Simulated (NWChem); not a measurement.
Program: NWChem. System: C₃H₉As, charge 1, spin multiplicity 2, at the geometry of a parent with another charge or spin, in a state set for the comparison that need not be this species' ground state. Its SCF solution wasn't tested for a lower state. Level: UB3LYP/def2-TZVP, VWN1-RPA local correlation.

Job file:

```
start mol
memory heap 200 mb stack 900 mb global 1100 mb
charge 1
geometry units angstroms nocenter noautoz
  C     -0.955925    -0.315162     1.487094
  As     0.108872     0.465395     0.000000
  C     -0.955925    -0.315162    -1.487094
  C      1.553561    -0.901279     0.000000
  H     -1.127370    -1.401462     1.344068
  H     -1.934446     0.201391     1.547932
  H     -0.421487    -0.155034     2.444564
  H     -1.127370    -1.401462    -1.344068
  H     -0.421487    -0.155034    -2.444564
  H     -1.934446     0.201391    -1.547932
  H      1.145378    -1.932533     0.000000
  H      2.189100    -0.762839    -0.897223
  H      2.189100    -0.762839     0.897223
  symmetry group Cs
end
basis spherical
  * library def2-tzvp
end
dft
  xc b3lyp
  odft
  mult 2
  semidirect memsize 60000000 filesize 0
  iterations 100
end
task dft energy
```

Part of the output:

```
             Northwest Computational Chemistry Package (NWChem) 7.3.0
             --------------------------------------------------------

                                NWChem Input Module
                                -------------------

 Scaling coordinates for geometry "geometry" by  1.889725989
 (inverse scale =  0.529177249)

 Turning off AUTOSYM since
 SYMMETRY directive was detected!

                             Geometry "geometry" -> ""
                             -------------------------

 Output coordinates in angstroms (scale by  1.889725989 to convert to a.u.)

  No.       Tag          Charge          X              Y              Z
 ---- ---------------- ---------- -------------- -------------- --------------
    1 C                    6.0000    -0.95592500    -0.31516200     1.48709400
    2 As                  33.0000     0.10887200     0.46539500     0.00000000
    3 C                    6.0000    -0.95592500    -0.31516200    -1.48709400
    4 C                    6.0000     1.55356100    -0.90127900     0.00000000
    5 H                    1.0000    -1.12737000    -1.40146200     1.34406800
    6 H                    1.0000    -1.93444600     0.20139100     1.54793200
    7 H                    1.0000    -0.42148700    -0.15503400     2.44456400
    8 H                    1.0000    -1.12737000    -1.40146200    -1.34406800
    9 H                    1.0000    -0.42148700    -0.15503400    -2.44456400
   10 H                    1.0000    -1.93444600     0.20139100    -1.54793200
   11 H                    1.0000     1.14537800    -1.93253300     0.00000000
   12 H                    1.0000     2.18910000    -0.76283900    -0.89722300
   13 H                    1.0000     2.18910000    -0.76283900     0.89722300

 Effective nuclear repulsion energy (a.u.)     287.2589470325

            Nuclear Dipole moment (a.u.)
            ----------------------------
        X                 Y               Z
 ---------------- ---------------- ----------------
     0.0000264562    -0.0000075589     0.0000000000

      Symmetry information
      --------------------
[...]
 overlap   0.999  0.999  0.998  1.000  0.998  0.998  1.000  0.994  0.994  0.998

   alpha    101    102    103    104    105    106    107    108    109    110
    beta    101    102    103    104    105    106    107    108    109    111
 overlap   1.000  0.998  0.998  0.995  0.995  0.999  0.999  0.999  0.999  0.999

   alpha    111    112    113    114    115    116    117    118    119    120
    beta    110    112    113    114    115    116    117    119    120    118
 overlap   1.000  1.000  1.000  1.000  1.000  1.000  0.999  1.000  0.789  0.789

   alpha    121    122    123    124    125    126    127    128    129    130
    beta    121    122    123    124    125    126    127    128    129    130
 overlap   0.999  1.000  1.000  1.000  0.999  0.999  0.998  0.998  0.998  0.998

   alpha    131    132    133    134    135    136    137    138    139    140
    beta    131    132    133    134    135    136    137    138    139    140
 overlap   1.000  1.000  0.999  0.999  1.000  0.999  0.999  1.000  0.999  0.999

   alpha    141    142    143    144    145    146    147    148    149    150
    beta    141    142    143    144    145    146    147    148    149    150
 overlap   1.000  0.999  0.999  1.000  0.997  1.000  1.000  0.998  1.000  1.000

   alpha    151    152    153    154    155    156    157    158    159    160
    beta    151    152    153    154    155    156    157    158    159    160
 overlap   1.000  1.000  1.000  1.000  1.000  1.000  1.000  0.999  0.999  1.000

   alpha    161    162    163    164    165    166    167    168    169    170
    beta    161    162    163    164    165    166    167    168    169    170
 overlap   0.999  0.999  1.000  1.000  0.999  1.000  1.000  1.000  0.999  1.000

   alpha    171    172    173    174    175    176    177    178    179    180
    beta    171    172    173    174    175    176    177    178    179    180
 overlap   1.000  1.000  1.000  1.000  1.000  0.999  0.999  0.999  0.999  1.000

   alpha    181    182    183    184    185    186    187    188    189    190
    beta    181    182    183    184    185    186    187    188    189    190
 overlap   1.000  1.000  1.000  1.000  0.999  0.999  0.999  0.999  1.000  1.000

   alpha    191    192    193    194    195
    beta    191    192    193    194    195
 overlap   1.000  1.000  1.000  1.000  1.000

     --------------------------
     Expectation value of S2:
     --------------------------
      <S2> =      0.7518 (Exact =     0.7500)

 center of mass
 --------------
 x =   0.03784549 y =   0.16177465 z =   0.00000000

 moments of inertia (a.u.)
 ------------------
         398.956631545063          32.307539452623           0.000000000000
          32.307539452623         529.915073414788           0.000000000000
           0.000000000000           0.000000000000         391.685880900568

     Multipole analysis of the density
     ---------------------------------

     L   x y z        total         alpha         beta         nuclear
     -   - - -        -----         -----         ----         -------
     0   0 0 0      1.000000    -30.000000    -29.000000     60.000000

     1   1 0 0     -0.060555     -0.127222      0.066641      0.000026
     1   0 1 0     -0.259133     -0.543914      0.284788     -0.000008
     1   0 0 1     -0.000000     -0.000000     -0.000000      0.000000

     2   2 0 0    -21.789579    -96.263608    -93.778717    168.252747
     2   1 1 0     -0.398172     10.388158     11.196131    -21.982462
     2   1 0 1     -0.000000     -0.000000     -0.000000     -0.000000
     2   0 2 0    -23.404134    -54.160653    -48.411157     79.167676
     2   0 1 1     -0.000000      0.000000     -0.000000      0.000000
     2   0 0 2    -21.703492    -98.603811    -96.312055    173.212374

 Task  times  cpu:       37.7s     wall:       37.7s

 Total times  cpu:       37.7s     wall:       37.7s
```
